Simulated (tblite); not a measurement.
C₆H₉O₃ (doublet state).
Numbering: `[CH2:1][C@H:2]1[CH2:3][C@@H:4]2[O:5][CH2:6][O:7][C@H:8]1[O:9]2` (hydrogens: H10, H11 on C1; H12 on C2; H13, H14 on C3; H15 on C4; H16, H17 on C6; H18 on C8)

Computed with GFN2-xTB (tblite), gas phase: L-BFGS steps from a force-field or distance-geometry start until the largest atomic force falls under 0.01 eV/Å.

Step 0: E = -804.5039 eV
```
atom  x, y, z in Å  |  force x, y, z in eV/Å
C1     -2.2042    0.7061   -0.5240   -0.057  -0.154  -0.252
C2     -0.7440    0.6267   -0.2558   -1.049   0.436   0.667
C3     -0.4405    0.0945    1.1693   -0.791   0.473   0.170
C4      0.4322   -1.1120    0.8924    0.381  -0.781   0.208
O5      1.8139   -0.8033    0.8235   -0.314   0.362  -0.656
C6      2.0751    0.1482   -0.2089   -0.073  -0.267   0.168
O7      1.3390   -0.0424   -1.4072   -0.311  -0.091   0.734
C8     -0.0043   -0.4067   -1.1261    0.427  -0.966  -0.520
O9      0.0027   -1.6140   -0.3589   -0.077   1.121   0.048
H10    -2.5981    1.4908   -1.1657    0.212  -0.345   0.299
H11    -2.8779   -0.1110   -0.2598    0.494   0.412  -0.095
H12    -0.3218    1.6219   -0.3804    0.193   0.040  -0.270
H13    -1.3762   -0.2103    1.6829    0.526   0.096  -0.322
H14     0.0538    0.8449    1.7881    0.055  -0.151  -0.022
H15     0.3000   -1.8806    1.6692    0.335  -0.013  -0.319
H16     3.1404    0.0834   -0.4452   -0.052  -0.293  -0.150
H17     1.9178    1.1662    0.1796   -0.300   0.109   0.067
H18    -0.5167   -0.5961   -2.0847    0.402   0.012   0.245
```

Step 1: E = -804.5902 eV
```
atom  x, y, z in Å  |  force x, y, z in eV/Å
C1     -2.2050    0.7039   -0.5276    0.031  -0.053  -0.182
C2     -0.7590    0.6329   -0.2462   -0.489   0.252   0.299
C3     -0.4518    0.1012    1.1717   -0.110   0.130  -0.032
C4      0.4376   -1.1232    0.8954   -0.005   0.231  -0.126
O5      1.8094   -0.7981    0.8141   -0.084   0.055  -0.226
C6      2.0740    0.1444   -0.2065   -0.131   0.026   0.130
O7      1.3346   -0.0437   -1.3967   -0.100  -0.006   0.298
C8      0.0018   -0.4205   -1.1335    0.159  -0.196   0.208
O9      0.0016   -1.5980   -0.3582   -0.171   0.276   0.036
H10    -2.5951    1.4858   -1.1614    0.106  -0.170   0.134
H11    -2.8708   -0.1051   -0.2612    0.274   0.174  -0.018
H12    -0.3191    1.6224   -0.3842    0.100  -0.037  -0.226
H13    -1.3687   -0.2089    1.6783    0.118  -0.016  -0.075
H14     0.0546    0.8427    1.7878    0.044  -0.080   0.018
H15     0.3048   -1.8807    1.6646    0.306  -0.257  -0.113
H16     3.1397    0.0793   -0.4473   -0.088  -0.278  -0.129
H17     1.9135    1.1677    0.1806   -0.241   0.031   0.034
H18    -0.5110   -0.5959   -2.0812    0.280  -0.082  -0.030
```

Step 2: E = -804.6158 eV
```
atom  x, y, z in Å  |  force x, y, z in eV/Å
C1     -2.2045    0.7025   -0.5319    0.053  -0.015  -0.098
C2     -0.7714    0.6391   -0.2386   -0.022   0.151   0.069
C3     -0.4560    0.1050    1.1715    0.080   0.068  -0.025
C4      0.4385   -1.1205    0.8934   -0.114   0.214   0.016
O5      1.8069   -0.7961    0.8080   -0.014  -0.060  -0.012
C6      2.0712    0.1442   -0.2035   -0.012   0.119   0.049
O7      1.3318   -0.0441   -1.3889   -0.023   0.051   0.096
C8      0.0060   -0.4268   -1.1307   -0.119   0.150   0.159
O9     -0.0020   -1.5896   -0.3574   -0.187  -0.102   0.083
H10    -2.5924    1.4816   -1.1580    0.010   0.000  -0.021
H11    -2.8641   -0.1006   -0.2618    0.104  -0.007   0.039
H12    -0.3166    1.6218   -0.3894    0.033  -0.053  -0.183
H13    -1.3650   -0.2090    1.6760   -0.044  -0.068   0.038
H14     0.0556    0.8407    1.7881    0.039  -0.031   0.040
H15     0.3117   -1.8859    1.6616    0.289  -0.144  -0.184
H16     3.1378    0.0730   -0.4503   -0.146  -0.221  -0.089
H17     1.9080    1.1686    0.1814   -0.195   0.030   0.039
H18    -0.5044   -0.5975   -2.0812    0.270  -0.082  -0.015
```

Task: Estimate the geometry and energy of step 3. (The exact step hangs on the optimiser's Hessian estimate; all steps are aligned on step 2, rigid shifts and turns removed.)

Result: E = -804.6291 eV, largest force 0.306 eV/Å
```
atom  x, y, z in Å  |  force x, y, z in eV/Å
C1     -2.2034    0.7014   -0.5358    0.041   0.015  -0.042
C2     -0.7777    0.6450   -0.2335    0.200   0.019  -0.071
C3     -0.4571    0.1085    1.1713    0.075   0.008   0.037
C4      0.4371   -1.1166    0.8935   -0.094   0.111   0.026
O5      1.8053   -0.7960    0.8046    0.004  -0.073   0.074
C6      2.0699    0.1462   -0.2012   -0.019   0.094   0.023
O7      1.3299   -0.0433   -1.3831   -0.030   0.066  -0.007
C8      0.0057   -0.4275   -1.1274   -0.164   0.219   0.137
O9     -0.0072   -1.5870   -0.3553   -0.173  -0.143   0.094
H10    -2.5910    1.4796   -1.1568   -0.043   0.087  -0.103
H11    -2.8589   -0.0986   -0.2613    0.013  -0.099   0.065
H12    -0.3147    1.6206   -0.3954    0.018   0.005  -0.151
H13    -1.3638   -0.2103    1.6755   -0.067  -0.060   0.062
H14     0.0568    0.8392    1.7890    0.046   0.019   0.069
H15     0.3206   -1.8906    1.6562    0.240  -0.080  -0.169
H16     3.1341    0.0658   -0.4534   -0.122  -0.156  -0.064
H17     1.9016    1.1697    0.1826   -0.140   0.037   0.051
H18    -0.4959   -0.5997   -2.0811    0.215  -0.068  -0.031
```

The energy changes by -0.0133 eV. The first-order estimate −F·Δx gives -0.0177 eV and the mean of the old and new forces, exact on a quadratic surface, -0.0134 eV. The step makes an angle of 33° with the force vector and moves no atom by more than 0.011 Å.

The cost below is that of the whole relaxation. The run took 0.25 s on one thread of an Arm Neoverse V2, no GPU, shared host with 96 logical CPUs at a one-minute load of 44.
